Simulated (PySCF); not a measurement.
Two species compared at the same levels of theory.

First species: C7H9NOS.
SMILES: `C=NCc1cc(SC)co1`

Second species: C6H5FO2S.
InChI=1S/C6H5FO2S/c7-10(8,9)6-4-2-1-3-5-6/h1-5H

Levels: PBE0/pcSseg-1 for dipole moment, HOMO energy, LUMO energy and HOMO–LUMO gap; GFN2-xTB for rotational constant A and rotational constant C. Geometries: GFN2-xTB. All species are isolated and taken at one optimised geometry, non-relativistic unless stated; the electronic structure was computed with PySCF and density fitting.

Dipoles, sizes and rotational constants follow the conformer. The torsions of the flexible species, by atom-mapped SMILES:
- `[CH2:1]=[N:2][CH2:3][c:4]1[cH:5][c:6]([S:7][CH3:8])[cH:9][o:10]1`: C1–N2–C3–C4 -3°, N2–C3–C4–C5 -80°, C5–C6–S7–C8 -5°
- `[O:1]=[S:2](=[O:3])([F:4])[c:5]1[cH:6][cH:7][cH:8][cH:9][cH:10]1`: O1–S2–C5–C6 22°

(1) Which has the higher dipole moment?

(2) Which has the higher HOMO energy?

(3) Which has the higher HOMO–LUMO gap?

(4) Which of the two has the higher rotational constant A, and by how much?

(5) Which has the higher LUMO energy?

(6) Which of the two has the higher rotational constant C, and by how much?

Answers

(1) The second: 5.34 D against 1.79 D, a difference of 3.55 D.

(2) The first: -5.94 eV against -8.42 eV, a difference of 2.48 eV.

(3) The second: 6.59 eV against 5.76 eV, a difference of 0.83 eV.

(4) The second: 2.633 GHz against 2.470 GHz, a difference of 0.163 GHz.

(5) The first: -0.18 eV against -1.83 eV, a difference of 1.65 eV.

(6) The second: 0.737 GHz against 0.547 GHz, a difference of 0.190 GHz.

On the first: The dipole matches unit charges of opposite sign 0.37 Å apart (1 e·Å = 4.8032 D).

On the second: The dipole equals about 17.8 × 10⁻³⁰ C·m (1 D = 3.33564 × 10⁻³⁰ C·m). A dipole of 5.34 D is allowed in Cs, and pure rotational transitions are dipole-allowed.

Cost: of two timed runs behind this (PBE0/pcSseg-1 NMR shielding; inputs of 15 to 19 atoms), the shorter took 46 s of wall time and the longer 55 s, on one thread of Arm Neoverse V2 (where recorded). Some hosts were shared with other jobs, which can slow a run.
